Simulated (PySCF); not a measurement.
**Field gradients at the hydrogen positions**

Compound: C3H7FSi.
Geometry (PBE0-D3(BJ)/def2-SVP, Å), atoms numbered from 1 in this order:
```xyz
12
C3H7FSi angstrom
C      1.394   -0.768   -0.016
C      0.168   -0.040    0.481
Si    -1.603   -0.212   -0.127
C     -0.353    1.183   -0.254
F     -0.451    2.342    0.458
H      1.344   -0.946   -1.102
H      1.499   -1.749    0.470
H      2.311   -0.189    0.183
H      0.158    0.143    1.566
H     -1.913   -1.000   -1.348
H     -2.672   -0.140    0.899
H      0.109    1.358   -1.237
```

Level: PBE0/pcSseg-1 (PySCF, non-relativistic); Q(2H) = 0.00286 b; rigid geometry, the same for H and D, with no vibrational averaging.

Q: Give the electric field gradient Vzz (the principal value of largest size), its asymmetry and the 2H coupling at each hydrogen.

A: 
| atom | bonded to | bond length (Å) | Vzz (au) | η | χzz (kHz) |
| --- | --- | --- | --- | --- | --- |
| H6 | C1 | 1.101 | 0.2896 | 0.04 | 195 |
| H7 | C1 | 1.100 | 0.2923 | 0.02 | 196 |
| H8 | C1 | 1.103 | 0.2871 | 0.02 | 193 |
| H9 | C2 | 1.100 | 0.2946 | 0.11 | 198 |
| H10 | Si3 | 1.486 | 0.1464 | 0.07 | 98 |
| H11 | Si3 | 1.483 | 0.1491 | 0.07 | 100 |
| H12 | C4 | 1.100 | 0.2868 | 0.15 | 193 |

Q: Average by the element that carries the hydrogen.

A: on C: 195 kHz over 5 positions, mean bond length 1.101 Å; on Si: 99 kHz over 2 positions, mean bond length 1.484 Å.

Q: Give the 2H NMR doublet splittings at H9 for a magnetic field along the z, y and x axes of the gradient: 3χ/2, 3χ(1 + η)/4, 3χ(1 − η)/4.

A: With |χ| = 198.0 kHz and η = 0.110: 297, 165 and 132 kHz, to first order and without motion.

Isolated species at its PBE0-D3(BJ)/def2-SVP geometry, gas phase. A larger basis could move these couplings by a tenth or more.

Cost: the PBE0/pcSseg-1 NMR shielding run behind this (12 atoms in its input) took 9.4 s on one thread (processor not recorded).
